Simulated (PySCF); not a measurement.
Isomers of C7H9BO3, from PBE0-D3(BJ)/def2-SVP geometry optimisation, gas phase (PySCF). One conformer each, no zero-point energy, no frequencies.

Task: Which is lowest in electronic energy at this level?
A. `[OH:1][CH2:2][c:3]1[cH:4][cH:5][c:6]([B:7]([OH:8])[OH:9])[cH:10][cH:11]1` with H–O1–C2–C3 60°, O1–C2–C3–C4 -155°, C6–B7–O8–H 4°, C6–B7–O9–H -179°: A = 3197, B = 523.3, C = 456.7 MHz, dipole 2.34 D
B. `[BH:1]1[O:2][CH2:3][CH2:4][C@@H:5]([c:6]2[cH:7][cH:8][cH:9][o:10]2)[O:11]1` with C4–C5–C6–C7 122°, O11–B1–O2–C3 -2°, B1–O2–C3–C4 -25°, O2–C3–C4–C5 52°, C3–C4–C5–C6 -175°: A = 3235, B = 680.7, C = 585.1 MHz, dipole 2.52 D
C. `[CH3:1][O:2][c:3]1[cH:4][cH:5][c:6]([B:7]([OH:8])[OH:9])[cH:10][cH:11]1` with C1–O2–C3–C4 179°, C6–B7–O8–H 2°, C6–B7–O9–H -179°: A = 3328, B = 538.6, C = 465.2 MHz, dipole 2.69 D

Result: A. That is `OCc1ccc(B(O)O)cc1`, 3.1 kcal/mol below the next.

```json
{"SMILES": "OCc1ccc(B(O)O)cc1", "mapped SMILES": "[OH:1][CH2:2][c:3]1[cH:4][cH:5][c:6]([B:7]([OH:8])[OH:9])[cH:10][cH:11]1", "E (Eh)": "-521.84539", "relative (kcal/mol)": "0.0", "relative (kJ/mol)": "0.0", "dipole (D)": "2.34"}
{"SMILES": "COc1ccc(B(O)O)cc1", "mapped SMILES": "[CH3:1][O:2][c:3]1[cH:4][cH:5][c:6]([B:7]([OH:8])[OH:9])[cH:10][cH:11]1", "E (Eh)": "-521.84049", "relative (kcal/mol)": "3.1", "relative (kJ/mol)": "12.9", "dipole (D)": "2.69"}
{"SMILES": "B1OCC[C@@H](c2ccco2)O1", "mapped SMILES": "[BH:1]1[O:2][CH2:3][CH2:4][C@@H:5]([c:6]2[cH:7][cH:8][cH:9][o:10]2)[O:11]1", "E (Eh)": "-521.79430", "relative (kcal/mol)": "32.1", "relative (kJ/mol)": "134.1", "dipole (D)": "2.52"}
```

As drawn, the lowest has an O–H bond, which the highest lacks.

Cost: 3 timed runs behind this (PBE0-D3(BJ)/def2-SVP geometry optimisation; inputs of 20 atoms) took 2.9 to 13 min of wall time each, on one thread of Arm Neoverse V2 (where recorded). Some hosts were shared, so the times are rough.
